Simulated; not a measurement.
Reactions of `CO[SiH2]O[SiH3]`.

Calculated with an electronic-structure code (gas phase, PBE0-D4/def2-TZVP geometries, no zero-point term in ΔE). CCSD(T)/CBS is the MP2 limit (def2-TZVPP, def2-QZVPP) plus CCSD(T) − MP2 in def2-TZVPP, frozen cores. This one scheme is used for every species, atoms too. Functionals use def2-TZVPP. B3LYP here is the variant with VWN-RPA as its local correlation; programs differ in this. No spin–orbit coupling; open shells (•) take unrestricted orbitals. Spin–orbit coupling would lower the free atoms: a little for C, O, Si. Bonds to Se are less sure, by a few kJ/mol each and by 10 to 20 or more in all where they break to atoms, as the def2 sets lack core-valence functions. Scalar relativity is left out up to krypton. Each species was taken in one conformer, which may not be the lowest.

```json
{"reaction": "`CO[SiH2]O[SiH3]` + H₂S → `CO[SiH2]S` + `O[SiH3]`", "CCSD(T)/CBS(def2) (kJ/mol)": "?"}
{"reaction": "`CO[SiH2]O[SiH3]` + `CO[SiH2]S` → `CO[SiH2]S[SiH2]OC` + `O[SiH3]`", "CCSD(T)/CBS(def2) (kJ/mol)": "56"}
{"reaction": "`CO[SiH2]O[SiH3]` → `O[SiH3]` + `CO[SiH]`", "CCSD(T)/CBS(def2) (kJ/mol)": "310"}
{"reaction": "`CO[SiH2]O[SiH3]` → C• + 8 H• + 2 O• + 2 Si•", "CCSD(T)/CBS(def2) (kJ/mol)": "4715"}
{"reaction": "`CO[SiH2]O[SiH3]` + PH₃ → `CO[SiH2]P` + `O[SiH3]`", "CCSD(T)/CBS(def2) (kJ/mol)": "110"}
{"reaction": "`CO[SiH2]O[SiH3]` + H₂Se → `CO[SiH2][SeH]` + `O[SiH3]`", "CCSD(T)/CBS(def2) (kJ/mol)": "?"}
{"reaction": "`CO[SiH2]O[SiH3]` + `N[SiH2]F` → `CO[SiH2]N[SiH2]F` + `O[SiH3]`", "CCSD(T)/CBS(def2) (kJ/mol)": "59"}
{"reaction": "`CO[SiH2]O[SiH3]` + `[NH2][AlH2]` → `[AlH2][NH][SiH2]O[SiH3]` + CH₃OH", "CCSD(T)/CBS(def2) (kJ/mol)": "39"}
{"reaction": "`CO[SiH2]O[SiH3]` → `[SiH3]O[SiH3]` + `C=O`", "CCSD(T)/CBS(def2) (kJ/mol)": "?"}
{"reaction": "`CO[SiH2]O[SiH3]` + NH₃ → `N[SiH2]O[SiH3]` + CH₃OH", "CCSD(T)/CBS(def2) (kJ/mol)": "49"}
```

Task: Fill in the missing values. (An estimate is asked.)

Result: Computed: `CO[SiH2]O[SiH3]` + H₂S → `CO[SiH2]S` + `O[SiH3]`: +68.6 kJ/mol; `CO[SiH2]O[SiH3]` + H₂Se → `CO[SiH2][SeH]` + `O[SiH3]`: +65.0 kJ/mol; `CO[SiH2]O[SiH3]` → `[SiH3]O[SiH3]` + `C=O`: +221.3 kJ/mol.

Largest T1 diagnostic: 0.015, for `CO[SiH]`.

Wall-clock times of runs on species here (3 to 17 atoms): PBE0-D4/def2-TZVPP single point (19 runs), 0.25 to 5.5 s each on 2 to 4 threads, plus one NVIDIA H100 GPU for 2 of the runs; PBE0-D4/def2-TZVP vibrational analysis (16 runs), 2.9 s to 3.3 min each on 2 to 4 threads, plus one NVIDIA H100 GPU for one of the runs. They ran on various AMD EPYC, Arm Neoverse and Intel Xeon processors (where recorded). Some hosts and some GPUs were shared with other jobs. The program was a development build.
